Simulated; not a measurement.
Species: the neptunium ion Np10+. Configuration: [Hg] 5f1 6p2.

All-electron calculation, Dirac Kohn-Sham, PBE, spin-unpolarised, spherical densities, finite nucleus; open shells fill j = l - 1/2 first; Fermi nuclear charge, rms radius 5.7436 fm. Program: a radial shooting solver on a logarithmic mesh with Libxc functionals.

Energy parts (eV):
| part | energy |
|---|---|
| total | -784688.31 |
| kinetic | 965356.67 |
| electron-nucleus | -2016844.33 |
| Hartree | 279937.42 |
| exchange-correlation | -13138.07 |

Orbitals (lengths in bohr, moments of r in powers of bohr; r(max) is where P^2 peaks):
orbital  occ.  eigenvalue (eV)    r(max)  small-component weight
1s1/2       2        -118881.4  0.007972                1.30e-01
2s1/2       2        -22415.43   0.04778                3.08e-02
2p1/2       2        -21651.36   0.03397                3.10e-02
2p3/2       4        -17612.81   0.04303                2.61e-02
3s1/2       2        -5789.091    0.1349                1.06e-02
3p1/2       2        -5436.122    0.1247                1.06e-02
3p3/2       4        -4502.948    0.1427                9.13e-03
3d3/2       4        -3937.240    0.1097                9.02e-03
3d5/2       6        -3748.979    0.1144                8.66e-03
4s1/2       2        -1593.370    0.3000                3.87e-03
4p1/2       2        -1432.739    0.2957                3.77e-03
4p3/2       4        -1187.893    0.3304                3.21e-03
4d3/2       4        -930.3678    0.3180                3.00e-03
4d5/2       6        -885.4396    0.3279                2.87e-03
4f5/2       6        -546.9954    0.2782                2.53e-03
4f7/2       8        -535.1576    0.2825                2.47e-03
5s1/2       2        -466.8197    0.6209                1.27e-03
5p1/2       2        -403.4659    0.6376                1.17e-03
5p3/2       4        -343.8100    0.7083                9.88e-04
5d3/2       4        -249.5948    0.7602                8.07e-04
5d5/2       6        -240.3968    0.7825                7.68e-04
5f5/2       1        -136.8268    0.9390                4.72e-04
5f7/2       0        -135.3246    0.9520                4.61e-04
6s1/2       2        -176.8044     1.259                3.94e-04
6p1/2       2        -154.8458     1.338                3.50e-04
6p3/2       0        -140.0298     1.473                3.03e-04

The highest occupied level is 5f5/2 at -136.83 eV. The configuration is held as typed, so some empty levels lie below it. The electron density at the nucleus is 6.756e+06 e/bohr^3. For comparison, the ionisation energy in NIST's Atomic Spectra Database is 151 eV (theoretical). In exact Kohn-Sham theory the highest level is minus the ionisation energy; the functional's error, spin-orbit coupling or QED terms that a run lacks, the filling of open shells and the uncertainty of a tabulated value can all part the two.

Beside tabulated values, note that spin-unpolarised runs miss the spin-polarisation part of the exchange energy of open shells.

The calculation behind this took 0.23 s on one thread (processor not recorded).
